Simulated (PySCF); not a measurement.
Ga(OH)3(OH2) (GaH5O4), SMILES O.[OH][Ga]([OH])[OH] (of its parts, which are bonded in the computed structure), neutral, multiplicity 1.

Coordinates come from a PBE0-D3(BJ)/def2-SVP optimisation. The structure was generated by enumeration; whether it is a known compound was not checked. One conformer was computed; it need not be the lowest.

Level of theory: TDDFT-PBE0/def2-SVPD (PySCF).

Vertical excitations. Gas-phase values at a fixed geometry.

**Question.** List the lowest excited states. (The exact figures need the calculation; the answer reports its results.)

**Answer.** 
```json
[
 {"state": "S1", "energy (eV)": "6.41", "λ (nm)": "193", "f": "0.013", "main pairs": "HOMO→LUMO 94 %"},
 {"state": "S2", "energy (eV)": "6.59", "λ (nm)": "188", "f": "0.050", "main pairs": "HOMO−1→LUMO 93 %"},
 {"state": "S3", "energy (eV)": "6.73", "λ (nm)": "184", "f": "0.092", "main pairs": "HOMO−2→LUMO 94 %"},
 {"state": "S4", "energy (eV)": "7.37", "λ (nm)": "168", "f": "0.082", "main pairs": "HOMO−3→LUMO 91 %"},
 {"state": "S5", "energy (eV)": "7.44", "λ (nm)": "167", "f": "0.070", "main pairs": "HOMO−4→LUMO 86 %"},
 {"state": "S6", "energy (eV)": "8.03", "λ (nm)": "154", "f": "0.019", "main pairs": "HOMO→LUMO+1 67 %, HOMO−2→LUMO+1 17 %"},
 {"state": "S7", "energy (eV)": "8.12", "λ (nm)": "153", "f": "0.009", "main pairs": "HOMO−1→LUMO+1 76 %"},
 {"state": "S8", "energy (eV)": "8.19", "λ (nm)": "151", "f": "0.040", "main pairs": "HOMO→LUMO+3 31 %, HOMO−5→LUMO 26 %, HOMO−2→LUMO+1 13 %, HOMO−1→LUMO+2 12 %"},
 {"state": "S9", "energy (eV)": "8.27", "λ (nm)": "150", "f": "0.034", "main pairs": "HOMO−2→LUMO+1 44 %, HOMO−5→LUMO 25 %"},
 {"state": "S10", "energy (eV)": "8.32", "λ (nm)": "149", "f": "0.004", "main pairs": "HOMO→LUMO+2 64 %, HOMO−5→LUMO 10 %"},
 {"state": "T1", "energy (eV)": "6.09", "λ (nm)": "204", "f": "0", "main pairs": "HOMO→LUMO 88 %"},
 {"state": "T2", "energy (eV)": "6.24", "λ (nm)": "199", "f": "0", "main pairs": "HOMO−1→LUMO 89 %"},
 {"state": "T3", "energy (eV)": "6.34", "λ (nm)": "196", "f": "0", "main pairs": "HOMO−2→LUMO 88 %"},
 {"state": "T4", "energy (eV)": "6.93", "λ (nm)": "179", "f": "0", "main pairs": "HOMO−3→LUMO 80 %"}
]
```
Triplets are in the Tamm–Dancoff approximation, which puts them higher than full response would, so one can lie above its singlet here.
